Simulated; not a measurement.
The numbers below are computed, except where a source is named.
The magnesium ion Mg10+, configuration 1s1 2s1 (not the ground configuration). Level of theory: non-relativistic Kohn-Sham, PBE, spin-polarised, spherical densities, point nucleus; open shells are filled with parallel spins first (a radial shooting solver on a logarithmic mesh with Libxc functionals).

Normalised radial functions P(r) = r R(r), r in bohr:

```
   r/bohr * 1s up, o 2s up (the largest magnitude, 2.54, reaches the edge; | marks zero, & curves that meet)
    0.012                             |  o     *
  0.01454                             |   o      *
  0.01761                             |   o        *
  0.02134                             |    o         *
  0.02586                             |     o          *
  0.03133                             |     o            *
  0.03796                             |      o             *
    0.046                             |      o               *
  0.05574                             |       o                *
  0.06753                             |       o                 *
  0.08183                             |       o                  *
  0.09915                             |      o                   *
   0.1201                             |    o                   *
   0.1456                             | o                   *
   0.1764                            o|                  *
   0.2137                        o    |              *
    0.259                    o        |         *
   0.3138                 o           |      *
   0.3802              o              |   *
   0.4606             o               | *
   0.5582              o              |*
   0.6763                 o           *
   0.8195                     o       *
   0.9929                        o    *
    1.203                           o *
    1.458                            o*
    1.766                             &
```

1s up: eigenvalue -1820.7 eV, 0 radial nodes, <r> = 0.126 bohr, 90 % of the charge inside 0.223 bohr. 2s up: eigenvalue -412.89 eV, 1 radial node at r = 0.169 bohr, <r> = 0.523 bohr, 90 % of the charge inside 0.797 bohr.

Time and hardware: the calculation behind this needed 0.05 s of wall time on one thread (processor not recorded).
